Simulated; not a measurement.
Question: Charge is removed step by step from the 2p level of neutral bromine, starting from [Ar] 3d10 4s2 4p5. Calculated with a radial shooting solver on a logarithmic mesh with Libxc functionals: scalar-relativistic Kohn-Sham, PBEsol, spin-unpolarised, spherical densities, finite nucleus; Fermi nuclear charge, rms radius 4.1629 fm. At the starting occupation the eigenvalue is -1527.9 eV. Estimate the energy to remove one whole electron from this level, the eigenvalue at the end, and how far E(n) bends from a straight line.

Answer: Delta-SCF 1568.8 eV; final eigenvalue -1612.3 eV; the deviation from the straight line is -10.554 eV at 0.5 electron removed, the largest on the grid computed. Slater's transition state (half an electron removed) gives 1569.5 eV. Integrating minus the eigenvalue over the occupation (Janak's theorem) gives 1569.7 eV. In this scalar-relativistic scheme the density is built from large components alone, so the theorem holds only approximately. The mean slope of the eigenvalue, de/dn, is 84.4 eV per electron.

Run times: 11 timed runs behind this took 0.07 to 0.08 s of wall time each (median 0.08 s), on one thread of Arm Neoverse V2. The hosts were shared with other jobs, which can slow a run.
